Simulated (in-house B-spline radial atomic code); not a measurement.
## B97-1 excitations of Fl²⁺

Method: B97-1. Computed with a B-spline radial code for spherical atoms: linear response of the closed shell [Rn] 5f14 6d10 7s2 with the functional's adiabatic kernel; scalar-relativistic (spin-free one-electron X2C), finite nucleus, no spin-orbit coupling, no double excitations, S, P, D and F terms only; shells from n = 5 respond. Only terms of natural parity with L up to 3 were computed.

The configuration is carried over from the isoelectronic series.

Spin-orbit coupling is strong here, so these LS terms don't match observed levels.

Command:
```bash
python run_td.py task.json out
```
Settings (radii: box in bohr, nucleus in fm):
```
Z                        114
electrons                112
configuration            [Rn] 5f14 6d10 7s2
hamiltonian              x2c
method                   b97_1
box_radius               29.48
rms_radius               6.10357
intervals                72
```

Cost of the run: 2.8 s on 1 thread of AMD EPYC 9R45 96-Core Processor (Zen 5), with other jobs on the host.

The lowest states, in the order of their Tamm-Dancoff energies; the method's threshold (minus the highest occupied level) is 31.27 eV. Labels give the largest channel, * marks a mixed state, and oscillator strengths are full-response dipole values. Semilocal kernels can invert the small singlet-triplet splittings of Rydberg terms. Energies in eV:

| state | full response | Tamm-Dancoff | oscillator strength |
| --- | --- | --- | --- |
| 7s → 7p 3P | 13.471 | 13.539 | - |
| 7s → 7p 1P | ? | ? | ? |
| 6d → 7p 3P | 16.186 | 16.222 | - |
| 6d → 7p 3F | 16.294 | 16.330 | - |
| 6d → 7p 1F | 16.703 | 16.707 | - |
| 6d → 7p 1P | ? | ? | ? |
| 7s → 8s 3S | 20.857 | 20.867 | - |
| 7s → 8s 1S | 21.317 | 21.338 | - |
| 7s → 7d 3D | 23.055 | 23.065 | - |
| 7s → 7d 1D | 23.157 | 23.160 | - |

Question: Where does 7s → 7p 1P lie?

Answer: At 14.849 eV in full response, 14.976 eV in Tamm-Dancoff, oscillator strength 0.763.

Question: Where does 6d → 7p 1P lie?

Answer: At 17.884 eV in full response, 18.138 eV in Tamm-Dancoff, oscillator strength 1.83.

Question: How large is the singlet-triplet splitting of 7s → 7p (P terms) in Tamm-Dancoff?

Answer: 1.44 eV, from the unrounded values.

Question: What polarisabilities and dispersion coefficient does the method give?

Answer: Dipole 12.54 bohr³, quadrupole 37.98 bohr⁵, C6 115.6 hartree·bohr⁶ for two such species.
